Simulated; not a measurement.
Someone proposes this structure and relaxes it. [BHN]− (intended: bonds B1–N2, B1–H3), all coordinates scaled by 1.25.

```xyz
3

B     -0.0124    -0.0061    -0.0024
N      1.5566     0.0004     0.0174
H     -1.5443     0.0058    -0.0150
```
Charge -1, spin multiplicity 1.

Problem. Describe the outcome of relaxing it with frozen-core CCSD(T)/def2-TZVPD, restricted.

Solution. After 8 energy evaluations the energy has fallen by 56.9 kcal/mol and the intended bonds are there. Against the start: Newly counted as bonds: B1–H3 (1.53 → 1.19 Å). The end point (C∞v): minimum.

Final geometry:
Bonds (Å): B1–N2 1.279, B1–H3 1.192; angles (°): N2–B1–H3 180.0.

Bonds are judged by distance (1.2 times the sum of covalent radii, 1.32 for bridging hydrogen, 1.5 where pieces are held stiffly; atoms across a flat four-ring of two O, N, S or halogen bridges, and doubly bridged s-block atoms, are not joined).
